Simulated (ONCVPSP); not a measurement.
**Building the ONCV potential for Zr (PBE, scalar-relativistic).**

* Element: Zr (Z = 40)
* Generator: ONCVPSP 4.0.1
* Type: optimised norm-conserving Vanderbilt (ONCV)
* Functional: PBE
* Relativity: scalar-relativistic
* Frozen core: [Ar] 3d10 4s2
* Valence charge: 10
* Reference configuration: 4p6 4d2 5s2
* Partial waves: 5s: rc 2.50 bohr, ncon 4, nbas 8, qcut 2.9 1/bohr, 2 projectors, debl 1.7 Ha; 4p: rc 1.80 bohr, ncon 3, nbas 6, qcut 6.7 1/bohr, 1 projector; 4d: rc 2.90 bohr, ncon 4, nbas 9, qcut 6.5 1/bohr, 2 projectors, debl 2 Ha
* Local potential: polynomial inside 1.20 bohr (lpopt 5, dvloc0 0 Ha)
* Core correction: none

All-electron outer shells of the reference configuration (PBE, scalar-relativistic, ld1.x):

| shell | level (eV) | outermost node (bohr) | outermost maximum (bohr) |
| --- | --- | --- | --- |
| 4s | -54.50 | 0.55 | 1.08 |
| 4p | -32.46 | 0.56 | 1.17 |
| 5s | -4.44 | 1.47 | 3.15 |
| 4d | -3.60 | 0.58 | 1.59 |

(1) Is a potential produced?

Answers

(1) No. ONCVPSP 4.0.1 stopped with "optimize: ERROR ps0norm > uunorm, code will stop": the continuity conditions at rc already need more norm inside rc than the all-electron wave has, so norm conservation cannot be met. It happened in the s channel.

The ONCVPSP run behind this lasted 0.42 s of wall time on one thread (processor not recorded).
